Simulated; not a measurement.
Isolated molecules relaxed with PBE0-D4/def2-TZVP; ΔE leaves out vibrations. CCSD(T)/CBS is the MP2 limit (def2-TZVPP, def2-QZVPP) plus CCSD(T) − MP2 in def2-TZVPP, frozen cores. DFT in def2-TZVPP. B3LYP here is the variant with VWN-RPA as its local correlation; programs differ in this. For Ge outer-core shells are correlated without core-valence functions, which leaves a few kJ/mol of doubt a bond. Scalar relativity is left out up to krypton. Each species was taken in one conformer, which may not be the lowest.

Reaction (redistribution): `[OH][GeH]([F])[GeH3]` + `C=C[SiH](F)OC` → `C=C[SiH](F)[GeH3]` + `C[O][GeH]([OH])[F]`

```tsv
level	ΔE (kcal/mol)	difference from CCSD(T)/CBS
PBE-D4	18.5	-1.2
PBE0-D4	19.2	-0.5
ωB97X-V	19.3	-0.4
PBE	18.4	-1.3
PBE0	19.1	-0.6
B3LYP	20.6	0.9
SCS-MP2/def2-TZVPP	19.3	-0.4
CCSD/def2-TZVPP	19.6	-0.1
HF/CBS(def2)	20.9	1.2
MP2/CBS(def2)	20.0	0.3
CCSD(T)/CBS	19.7	0
```

Largest T1 diagnostic among the species: 0.012.

In def2-TZVPP, CCSD(T) changes the Hartree–Fock value by −1.5 kcal/mol (the triples alone add −0.5 kcal/mol) and MP2 changes it by −1.2 kcal/mol.

CCSD(T)/CBS has its own doubt, a few kJ/mol and more with outer-core shells, so smaller differences from it don't rank the levels.

Wall times of runs on species here (9 to 13 atoms): PBE-D4/def2-TZVPP single point (4 runs), 1.1 to 7 s each on 2 to 4 threads, plus one NVIDIA H100 GPU for 2 of the runs; CCSD(T)/def2-QZVPP single point, 2.6 min on one NVIDIA H100 GPU, with 2 threads. The processor was AMD EPYC 7R13 (where recorded). Some hosts and some GPUs were shared, and the program was a development build.
